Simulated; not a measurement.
The numbers below are computed, except where a source is named.
Question: Ts, configuration [Rn] 5f14 6d10 7s2 7p5 (a chosen configuration; the ground configuration is not known). Code: a radial shooting solver on a logarithmic mesh with Libxc functionals. Model: scalar-relativistic Kohn-Sham, Wu-Cohen GGA, spin-polarised, spherical densities, finite nucleus; open shells are filled with parallel spins first (spin-orbit coupling, left out, can overturn this in heavy ions); Fermi nuclear charge, rms radius 6.13 fm (estimated from 0.836 A^(1/3) + 0.57 fm). Some entries of the table are withheld. Estimate them.

orbital  occ.  eigenvalue (hartree)  <r> (bohr)  <r^2> (bohr^2)
1s up       1             -7984.105    0.008968       0.0001193
1s down     1             -7984.105    0.008968       0.0001193
2s up       1             -1663.609     0.03774        0.001724
2s down     1             -1663.609     0.03774        0.001724
2p up       3             -1206.226     0.03921        0.001900
2p down     3             -1206.226     0.03921        0.001900
3s up       1             -451.1514     0.09923         0.01134
3s down     1             -451.1512     0.09923         0.01134
3p up       3             -329.9295      0.1105         0.01422
3p down     3             -329.9293      0.1105         0.01422
3d up       5             -263.2046      0.1026         0.01228
3d down     5             -263.2044      0.1026         0.01228
4s up       1             -132.2159      0.2116         0.05059
4s down     1             -132.2156      0.2116         0.05059
4p up       3             -93.08176      0.2416         0.06629
4p down     3             -93.08144      0.2416         0.06629
4d up       5             -67.75907      0.2499         0.07173
4d down     5             -67.75873      0.2499         0.07173
4f up       7             -45.15483      0.2361         0.06408
4f down     7             -45.15452      0.2361         0.06408
5s up       1             -36.19913      0.4141          0.1918
5s down     1             -36.19854      0.4141          0.1918
5p up       3             -23.01144      0.4853          0.2641
5p down     3             -23.01089      0.4853          0.2641
5d up       5             -13.61776      0.5439          0.3346
5d down     5             -13.61709      0.5439          0.3346
6s up       1              -7.57496      0.8214          0.7504
6s down     1              -7.57348      0.8214          0.7504
5f up       7              -5.14946      0.6251          0.4507
5f down     7              -5.14856      0.6251          0.4507
6p up       3              -3.78866       1.024           1.171
6p down     3              -3.78709       1.024           1.170
6d up       5              -1.14687       1.351             (1)
6d down     5              -1.14239       1.348             (2)
7s up       1              -0.90970         (3)           3.928
7s down     1              -0.89706         (4)           3.900
7p up       3              -0.23636       2.837             (5)
7p down     2              -0.21766       2.850             (6)

Answer: 
(1) 6d up <r^2> (bohr^2): 2.072
(2) 6d down <r^2> (bohr^2): 2.061
(3) 7s up <r> (bohr): 1.873
(4) 7s down <r> (bohr): 1.867
(5) 7p up <r^2> (bohr^2): 9.174
(6) 7p down <r^2> (bohr^2): 9.290

Cost: the run behind this took 0.38 s on one thread (processor not recorded).
